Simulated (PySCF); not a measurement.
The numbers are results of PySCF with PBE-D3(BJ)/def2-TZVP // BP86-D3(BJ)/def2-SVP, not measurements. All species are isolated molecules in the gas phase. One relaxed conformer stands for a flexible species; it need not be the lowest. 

Reference species: [Ti(CH3)4] (neutral, multiplicity 1).

```yaml
HOMO: -6.14 eV
LUMO: -2.67 eV
coordination_number: 4
```

Changed species: [Ti(CH3)(SH)3] (3 of 4 CH3 replaced by SH; the reference has 0 of 4 CH3 replaced by SH).

Problem. Predict the effect on the HOMO, LUMO and coordination number.

Solution. the HOMO falls by 0.46 eV, to -6.60 eV; the LUMO drops by 0.93 eV, to -3.60 eV; the coordination number hardly moves.
